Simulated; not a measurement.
C₅H₈CuP⁻, that is CuCp(PH3) with one electron more. The state is a doublet with charge -1. Geometry r2SCAN-D4/def2-SVP, that of the neutral singlet; atoms count from 1.

| atom | x (Å) | y (Å) | z (Å) |
| --- | --- | --- | --- |
| Cu1 | 0.385 | -0.295 | -0.175 |
| C2 | -0.743 | 1.570 | -0.410 |
| C3 | -0.164 | 1.537 | 0.896 |
| C4 | -0.705 | 0.411 | 1.590 |
| C5 | -1.619 | -0.251 | 0.713 |
| C6 | -1.642 | 0.466 | -0.523 |
| H7 | -0.551 | 2.322 | -1.177 |
| H8 | 0.547 | 2.258 | 1.301 |
| H9 | -0.480 | 0.123 | 2.618 |
| H10 | -2.213 | -1.133 | 0.954 |
| H11 | -2.256 | 0.226 | -1.392 |
| P12 | 1.951 | -1.495 | -0.907 |
| H13 | 2.215 | -2.780 | -0.348 |
| H14 | 3.302 | -1.040 | -0.873 |
| H15 | 1.973 | -1.920 | -2.268 |

The highest occupied level of the charge -1 doublet lies above zero (up to 1.73 eV). By energy differences it is unbound by 0.65 eV (vertical, to the charge 0 singlet, at PBE0-D4/def2-TZVPD) and held by the finite basis.

**Question.** Estimate the Mulliken populations from the PBE0/def2-TZVPD orbitals of the program.

**Answer.** 
```json
{"atom": "Cu1", "charge (e)": "-1.08", "spin (α − β)": "0.54", "d electrons": "9.85"}
{"atom": "C2", "charge (e)": "-0.78", "spin (α − β)": "0.57", "d electrons": "–"}
{"atom": "C3", "charge (e)": "-0.78", "spin (α − β)": "0.57", "d electrons": "–"}
{"atom": "C4", "charge (e)": "-0.79", "spin (α − β)": "0.58", "d electrons": "–"}
{"atom": "C5", "charge (e)": "-0.79", "spin (α − β)": "0.58", "d electrons": "–"}
{"atom": "C6", "charge (e)": "-0.78", "spin (α − β)": "0.57", "d electrons": "–"}
{"atom": "H7", "charge (e)": "0.48", "spin (α − β)": "-0.23", "d electrons": "–"}
{"atom": "H8", "charge (e)": "0.48", "spin (α − β)": "-0.24", "d electrons": "–"}
{"atom": "H9", "charge (e)": "0.48", "spin (α − β)": "-0.23", "d electrons": "–"}
{"atom": "H10", "charge (e)": "0.48", "spin (α − β)": "-0.23", "d electrons": "–"}
{"atom": "H11", "charge (e)": "0.48", "spin (α − β)": "-0.24", "d electrons": "–"}
{"atom": "P12", "charge (e)": "1.14", "spin (α − β)": "-1.41", "d electrons": "–"}
{"atom": "H13", "charge (e)": "0.16", "spin (α − β)": "0.06", "d electrons": "–"}
{"atom": "H14", "charge (e)": "0.15", "spin (α − β)": "0.06", "d electrons": "–"}
{"atom": "H15", "charge (e)": "0.15", "spin (α − β)": "0.06", "d electrons": "–"}
```
Mulliken values and Mayer orders depend strongly on the basis. With diffuse functions, as here, like atoms can get unlike values, and bond orders can come out too low or too high.

**Question.** Where does the spin sit?

**Answer.** Summed by element: Cu 0.54, C 2.87, H -1.00, P -1.41, of 1 unpaired in all. Largest on single atoms: P12 -1.41, C4 0.58, C5 0.58.

**Question.** And the Mayer bond orders between bonded heavy atoms (over 0.3)?

**Answer.** Cu1–C2 1.07 (2.19 Å); Cu1–C3 1.05 (2.19 Å); Cu1–C4 1.08 (2.19 Å); Cu1–C5 1.07 (2.19 Å); Cu1–C6 1.05 (2.19 Å); C2–C3 1.57 (1.43 Å); C2–C6 1.57 (1.43 Å); C3–C4 1.56 (1.43 Å); C4–C5 1.59 (1.43 Å); C5–C6 1.56 (1.43 Å). Values over 0.3 also appear between atoms too far apart for a bond (C2–C4 0.54 at 2.31 Å; C2–C5 0.54 at 2.31 Å; C3–C5 0.53 at 2.31 Å; C3–C6 0.52 at 2.31 Å; C4–C6 0.54 at 2.31 Å); they arise where an orbital or an unpaired electron spreads over both atoms.
